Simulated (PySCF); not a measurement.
BrCl, charge +1, doublet, at a GFN2-xTB geometry (a state made from the parent by changing its charge; the spin is typed, not shown lowest); PBE0/def2-SVP (PySCF).

Starting point, a job that works:

Input for PySCF:
```python
from pyscf import gto, scf, dft

mol = gto.M(
    atom='''
Cl   -0.00000000   -0.00000000   -1.39352932
Br    0.00000000    0.00000000    0.67685710
''',
    basis='def2-svp',
    charge=1,
    spin=1,
    verbose=3,
)

mf = dft.UKS(mol)
mf.xc = 'pbe0'
mf.kernel()
```

It converges to -3033.01681 Eh.

Edit:
```diff
     spin=1,
+    max_memory=4,
 )
```

Problem. What happens when this is run?

Solution. max_memory was typed in GB, but PySCF reads MB. The program accepts it and gives the same energy as the correct input, -3033.01681 Eh, so here the slip does no harm.

Edit:
```diff
 ''',
-    basis='def2-svp',
+    basis='def2-spv',
     charge=1,
```

Problem. What happens when this is run?

Solution. The basis name is misspelt as def2-spv. The run stops with an error: `pyscf.lib.exceptions.BasisNotFoundError: def2-spv`.

Edit:
```diff
-mf = dft.UKS(mol)
+mf = dft.RKS(mol)
 mf.xc = 'pbe0'
```

Problem. Predict the outcome of the edited job.

Solution. A restricted method was typed for an open shell. The run ends without an error, but with the result of another method (restricted open-shell): -3033.01572 Eh against -3033.01681 Eh for the correct input (0.69 kcal/mol).

Edit:
```diff
-Br    0.00000000    0.00000000    0.67685710
+Br    0,00000000    0.00000000    0.67685710
 ''',
```

Problem. What happens when this is run?

Solution. A coordinate of atom 2 has a decimal comma. The run ends without an error, but with the wrong result: -3032.32429 Eh against -3033.01681 Eh for the correct input (434.6 kcal/mol). Signs: nuclear repulsion 225.94 Eh in place of 152.08 Eh.
